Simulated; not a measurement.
Reactions of C₈H₁₈, SMILES `CCCC(C)CCC`.

Calculated with an electronic-structure code (gas phase, PBE0-D4/def2-TZVP geometries, no zero-point term in ΔE). CBS: MP2 limit from def2 TZ/QZ plus the TZ coupled-cluster correction, frozen cores. This one scheme is used for every species. DFT in def2-TZVPP. One conformer a species, not always the lowest.

```csv
reaction,r2SCAN-D4 (kJ/mol),B2PLYP (kJ/mol),CCSD(T)/CBS(def2) (kJ/mol)
`CCCC(C)CCC` + H₂O → `CCCC(C)O` + `CCC`,23,20,36
`CCCC(C)CCC` + H₂ → `CCCC(C)CC` + CH₄,-71,-78,-68
`CCCC(C)CCC` + `CO[SiH](S)Cl` → `CO[SiH](Cl)SC` + `CCCC(C)CC`,7,7,9
`CCCC(C)CCC` → `CCC(C)CC(C)C`,-5,-4,-6
`CCCC(C)CCC` + H₂ → `CCCC(C)C` + `CC`,-64,-72,-60
`CCCC(C)CCC` + `BO` → `BOCCC` + `CCCCC`,33,28,41
`CCCC(C)CCC` + CH₃OH → `CCCOC` + `CCCCC`,22,18,32
`CCCC(C)CCC` + `O[SiH2]S` → `CS[SiH2]O` + `CCCC(C)CC`,9,9,12
`CCCC(C)CCC` + `CCC(C)S` → `CC(C)C(C)S` + `CCCC(C)CC`,0,0,-2
`CCCC(C)CCC` + CH₄ → `CCCC(C)CC` + `CC`,8,4,8
```

Largest T1 diagnostic: 0.014, for `BO`.

Wall-clock times of runs on species here: PBE0-D4/def2-TZVP vibrational analysis (12 runs), 0.15 s to 4.3 min each. They ran on 2 to 4 threads of various AMD EPYC, Arm Neoverse and Intel Xeon processors (where recorded), plus one NVIDIA H100 GPU for one of the runs. Some shared hosts and GPUs; development build.
